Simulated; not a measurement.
Reaction (formal exchange of groups at a Ge–C bond): `F[CH](F)[GeH2][SiH3]` + `F[SiH3]` → `F[SiH2][GeH2][SiH3]` + `FCF`

Calculated with an electronic-structure code (gas phase, PBE0-D4/def2-TZVP geometries, no zero-point term in ΔE). CCSD(T)/CBS is the MP2 limit (def2-TZVPP, def2-QZVPP) plus CCSD(T) − MP2 in def2-TZVPP, frozen cores. This one scheme is used for every species. DFT in def2-TZVPP. B3LYP here is the variant with VWN-RPA as its local correlation; programs differ in this. For Ge outer-core shells are correlated without core-valence functions, which leaves a few kJ/mol of doubt a bond. Scalar relativity is left out up to krypton. Each species was taken in one conformer, which may not be the lowest.

`F[CH](F)[GeH2][SiH3]`:

```xyz
11

F     1.787   -1.444    0.219
C     1.714   -0.215   -0.364
F     1.508   -0.411   -1.697
Ge    0.192    0.825    0.418
Si   -1.830   -0.375    0.062
H     2.693    0.263   -0.249
H     0.192    2.201   -0.270
H     0.507    1.021    1.911
H    -1.743   -1.705    0.717
H    -2.058   -0.547   -1.395
H    -2.961    0.389    0.649
```

`F[SiH3]`:

```xyz
5

F    -0.311    0.894    1.240
Si    0.008   -0.023   -0.032
H     0.513    0.848   -1.119
H    -1.244   -0.699   -0.445
H     1.034   -1.019    0.357
```

`F[SiH2][GeH2][SiH3]`:

Z-matrix (Å, degrees):
```
Si
Ge 1 2.379
F 1 1.607 2 108.9
H 1 1.486 2 112.5 3 119.2
H 1 1.486 2 110.8 3 -118.2
Si 2 2.379 1 111.1 3 51.3
H 2 1.541 1 107.8 3 171.8
H 2 1.540 1 110.0 3 -71.0
H 6 1.487 2 109.4 1 56.6
H 6 1.486 2 109.7 1 -63.0
H 6 1.487 2 110.6 1 176.6
```

`FCF`:

Cartesian coordinates in Å:
```
F -0.593 -0.543 -1.033
C 0.073 -0.002 0.010
F -0.822 0.581 0.838
H 0.586 -0.801 0.553
H 0.755 0.765 -0.368
```

```csv
level,ΔE (kJ/mol),difference from CCSD(T)/CBS
PBE-D4,-57.3,-4.3
r2SCAN-D4,-53.7,-0.7
PBE0-D4,-60.4,-7.4
PBE,-56.6,-3.6
r2SCAN,-53.5,-0.5
B3LYP,-50.7,2.3
HF/def2-TZVPP,-51.7,1.3
HF/def2-QZVPP,-51.8,1.2
HF/CBS(def2),-51.8,1.2
MP2/CBS(def2),-53.1,-0.1
CCSD(T)/CBS,-53.0,0
```

Largest T1 diagnostic among the species: 0.012.

From PBE to PBE0 (25 % exact exchange), in def2-TZVPP and without D4, ΔE moves by −3.0 kJ/mol.

CCSD(T)/CBS has its own doubt, a few kJ/mol and more with outer-core shells, so smaller differences from it don't rank the levels.

Wall-clock times of runs on species here (5 to 11 atoms): PBE-D4/def2-TZVPP single point (4 runs), 0.5 to 4.1 s each on 2 to 4 threads; r2SCAN-D4/def2-TZVPP single point (4 runs), 0.9 to 7.5 s each on 2 to 4 threads; MP2/def2-QZVPP single point (2 runs), 3.2 to 17 s each on 2 to 4 threads, plus one NVIDIA H100 GPU for one of the runs; CCSD(T)/def2-QZVPP single point (2 runs), 13 to 17 s each on 2 threads. They ran on AMD EPYC 7R13 or Intel Xeon Platinum 8559C (where recorded). Some hosts and some GPUs were shared with other jobs. The program was a development build.
